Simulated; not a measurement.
Ln(OMe)3: gap (eV) at several levels, gas phase, relaxed structures. Core potentials for Ce, Gd, Pr in the def2 sets, no spin–orbit coupling. HOMO and LUMO are taken over both spins. With an open 4f shell the SCF may have ended above the lowest state. The structures are stationary points that may keep the symmetry of their start.

| species | state | geometry | PBE-D4/def2-SVP | PBE-D4/def2-TZVP | r2SCAN-D4/def2-TZVP | PBE0-D4/def2-SVP | PBE0-D4/def2-TZVP |
| --- | --- | --- | --- | --- | --- | --- | --- |
| Ce(OMe)3 (C3H9CeO3) | doublet | PBE-D4/def2-SVP | 0.34 | 0.43 | 1.06 | 3.91 | 4.06 |
| Pr(OMe)3 (C3H9O3Pr) | triplet | r2SCAN-D4/def2-SVP | 0.52 | 0.55 | 1.36 | 5.19 | 5.34 |
| Gd(OMe)3 (C3H9GdO3) | octet | r2SCAN-D4/def2-SVP | 2.89 | 2.90 | 3.77 | 5.20 | 5.28 |

Over the 3 species that have every level, the mean is 1.25 at PBE-D4/def2-SVP, 1.29 at PBE-D4/def2-TZVP, 2.07 at r2SCAN-D4/def2-TZVP, 4.76 at PBE0-D4/def2-SVP, 4.89 at PBE0-D4/def2-TZVP. Orbital gaps grow with the share of exact exchange and aren't one observable across functionals.

Time and hardware: 21 timed runs behind this (inputs of 16 atoms) took 6.5 s to 12 min of wall time each (median 43 s), on 4 threads of various Arm Neoverse and Intel Xeon processors. The hosts were shared with other jobs. The program was a development build.
